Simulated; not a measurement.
Results of a calculation; reference values are marked as such.
Task: Bh3+, 104 electrons, occupied as [Rn] 5f14 6d4. Code: a radial shooting solver on a logarithmic mesh with Libxc functionals. Model: scalar-relativistic Kohn-Sham, exchange-only PBE, spin-polarised, spherical densities, finite nucleus; open shells are filled with parallel spins first (spin-orbit coupling, left out, can overturn this in heavy ions); Fermi nuclear charge, rms radius 5.97 fm (estimated from 0.836 A^(1/3) + 0.57 fm). Some entries of the table are withheld. Estimate them.

| orbital | occ. | eigenvalue (hartree) | <r> (bohr) |
|---|---|---|---|
| 1s down | 1 | -6243.471 | 0.01069 |
| 1s up | 1 | -6243.471 | 0.01069 |
| 2s up | 1 | -1243.779 | 0.04483 |
| 2s down | 1 | -1243.775 | 0.04483 |
| 2p up | 3 | -964.2653 | 0.04412 |
| 2p down | 3 | -964.2617 | 0.04412 |
| 3s up | 1 | -329.5416 | 0.1165 |
| 3s down | 1 | -329.5405 | 0.1165 |
| 3p up | 3 | -254.4025 | 0.1247 |
| 3p down | 3 | -254.4014 | 0.1247 |
| 3d up | 5 | -204.1752 | 0.1146 |
| 3d down | 5 | -204.1728 | 0.1146 |
| 4s up | 1 | -92.15101 | 0.2489 |
| 4s down | 1 | -92.14798 | 0.2489 |
| 4p up | 3 | -67.78269 | 0.2757 |
| 4p down | 3 | -67.77997 | 0.2757 |
| 4d up | 5 | -48.64636 | 0.2847 |
| 4d down | 5 | -48.64306 | 0.2847 |
| 4f up | 7 | -30.19806 | 0.2720 |
| 4f down | 7 | -30.19500 | 0.2720 |
| 5s up | 1 | -23.34571 | 0.4965 |
| 5s down | 1 | -23.33807 | 0.4965 |
| 5p up | 3 | -15.35601 | 0.5696 |
| 5p down | 3 | -15.34964 | 0.5696 |
| 5d up | 5 | -8.56072 | 0.6491 |
| 5d down | 5 | -8.55444 | 0.6488 |
| 6s up | 1 | (1) | 1.055 |
| 6s down | 1 | (2) | 1.047 |
| 6p up | 3 | -2.64099 | 1.327 |
| 6p down | 3 | -2.55475 | 1.312 |
| 5f up | 7 | -2.34162 | (3) |
| 5f down | 7 | -2.32144 | (4) |
| 6d up | 4 | -1.14406 | 1.914 |
| 6d down | 0 | -1.02299 | 1.924 |

Result: 
(1) 6s up eigenvalue (hartree): -4.60507
(2) 6s down eigenvalue (hartree): -4.56211
(3) 5f up <r> (bohr): 0.8325
(4) 5f down <r> (bohr): 0.8248

Run time: the run behind this took 0.45 s (wall time) on one thread (processor not recorded).
